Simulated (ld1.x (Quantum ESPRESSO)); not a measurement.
Building the ultrasoft potential for Am (Z = 95) (PBE, scalar-relativistic).

```json
{"Element": "Am (Z = 95)", "Generator": "ld1.x (Quantum ESPRESSO) 7.5", "Type": "ultrasoft", "Functional": "PBE", "Relativity": "scalar-relativistic", "Frozen core": "[Xe] 4f14 5d10", "Valence charge": "17", "Reference configuration": "5f7 6s2 6p6 6d0 7s2 7p0", "Partial waves": "6s (bound): rcut 1.90, rcutus 2.45 bohr; 7s (bound): rcut 1.90, rcutus 2.45 bohr; 6p (bound): rcut 2.60, rcutus 3.35 bohr; 7p (bound, empty): rcut 2.60, rcutus 3.35 bohr; 6d (bound, empty): rcut 2.65, rcutus 2.95 bohr; 6d channel at 1.8 Ry: rcut 2.65, rcutus 2.95 bohr; 5f (bound): rcut 1.15, rcutus 1.50 bohr; 5f channel at 2.45 Ry: rcut 1.15, rcutus 1.50 bohr", "Local potential": "all-electron potential smoothed inside 2.05 bohr (lloc = -2)", "Core correction": "a·sin(br)/r model core inside 1.40 bohr", "Augmentation charge": "PSQ, radius 0.80 bohr"}
```

All-electron outer shells of the reference configuration (PBE, scalar-relativistic, ld1.x):

```tsv
shell	level (eV)	outermost node (bohr)	outermost maximum (bohr)
5p	-232.76	0.39	0.67
5d	-111.16	0.41	0.75
6s	-50.82	0.73	1.26
6p	-22.86	0.83	1.52
7s	-3.88	1.66	3.43
5f	-2.53	0.41	0.96
6d	-1.18	1.01	2.45
7p	-0.94	2.15	5.12
```

Does the generator finish with these settings?

Yes, a potential is produced and its reference levels are reproduced.

Is the overlap operator S = 1 + Σ q|β⟩⟨β| positive definite (Bessel basis up to 400 Ry)?

No: its lowest eigenvalue is -0.273, in the p channel, so the generalised eigenproblem breaks down once the basis is large enough.

Its largest configuration-test error is -6.0 meV (5f7 6s2 6p6 6d0 7s1 7p0). Test run stopped at test 2 of 7 (negative rho).

The ghost test of this file was not conclusive. Its overlap operator is not positive definite in a basis up to 400 Ry (lowest eigenvalue p -0.27), so the file is unfit for use: the generalised eigenproblem breaks down once the basis is large enough, and its test numbers describe a broken file.

Timing: the calculation behind this took 1.7 s of wall time on one thread (processor not recorded).
